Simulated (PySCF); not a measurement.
Delta-SCF ions had no search for a lower state. Excitations are Tamm–Dancoff values on a coarser integration grid. The basis has no diffuse functions, so Rydberg states are missing or too high.

Z-matrix (Å, degrees):
```
B
H 1 1.2042
C 1 1.5692 2 115.72
H 3 1.0903 1 116.26 2 -179.00
H 3 1.0965 4 108.49 1 -123.97
H 3 1.0971 4 108.34 5 -113.08
B 1 1.6471 2 118.02 3 -179.74
H 7 1.2042 1 118.05 2 89.47
C 7 1.5692 8 115.73 1 179.88
H 9 1.0903 7 116.26 8 -178.20
H 9 1.0962 10 108.56 7 -124.38
H 9 1.0974 10 108.26 11 -113.09
```
Charge 0, spin multiplicity 1.

**Question.** Predict the T1 excitation (TDA), vertical ionisation energy (Delta-SCF) and total energy from PySCF with ωB97X-D3(BJ)/def2-TZVP // B3LYP-D3(BJ)/def2-TZVP.

**Answer.** 
The T1 excitation (TDA) is 4.43 eV and the vertical ionisation energy (Delta-SCF) comes out as 10.00 eV. The total energy is -130.8338 Ha.
